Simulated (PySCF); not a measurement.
CH3O3Re, singlet, geometry from GFN2-xTB (such geometries of metal compounds can be far from the true shape) (core potentials on Re). Base run: TPSS/def2-SV(P) run with PySCF.

PySCF was given this input:
```python
from pyscf import gto, scf, dft

mol = gto.M(
    atom='''
Re    0.06874118   -0.12694771   -0.06206747
O     1.20409994    0.71141375   -0.92250863
O     0.49430691   -0.80148520    1.38573825
O    -1.28320559   -0.67670116   -0.83812129
C    -0.89001532    1.64363512    0.80360865
H    -0.15488768    2.19502798    1.39106321
H    -1.71349648    1.32519993    1.44394246
H    -1.26872215    2.27322082   -0.00246365
''',
    basis='def2-sv(p)',
    ecp={'Re': 'def2-sv(p)'},
    verbose=5,
)

mf = dft.RKS(mol)
mf.xc = 'tpss'
mf.kernel()
mf.analyze()
```

The base run was repeated with changes; each row names its change, and settings that it needs were set with it.

| change | ΔE vs base (eV) | <S^2> | SCF cycles | outcome |
|---|---|---|---|---|
| base | 0.00 | 0.000 | 12 | converged |
| charge = 0; multiplicity = 3 | 4.32 | 2.008 | 32 | converged |
| charge = 0; multiplicity = 5; reference = restricted open-shell | - | - | 50 | not converged |
| charge = 0; multiplicity = 5 | - | - | 50 | not converged |
| charge = -1; multiplicity = 2; reference = restricted open-shell | - | - | 50 | not converged |
| reference = unrestricted | 0.00 | 0.000 | 12 | converged |
| charge = 1; multiplicity = 4 | … | … | 35 | converged |
| charge = 1; multiplicity = 2 | 11.55 | 0.760 | 21 | converged |
| charge = 2; multiplicity = 1 | - | - | 50 | not converged |
| charge = -1; multiplicity = 2 | -0.20 | 0.756 | 31 | converged |
| charge = 1; multiplicity = 2; reference = restricted open-shell | - | - | 50 | not converged |

Q: Complete the blanks.

A: 
- charge = 1; multiplicity = 4, ΔE vs base (eV): 15.64
- charge = 1; multiplicity = 4, <S^2>: 3.767

Open shells are given as the SCF converged; they aren't shown to be the lowest states, and a large step between rows can be another state.

All states are at the same geometry, so the differences are vertical. Another spin state of an ion may lie lower. Anions depend strongly on diffuse functions, and one that lies above the neutral species isn't bound at this level. A row whose <S^2> is well above S(S+1) is a mixture of spin states.
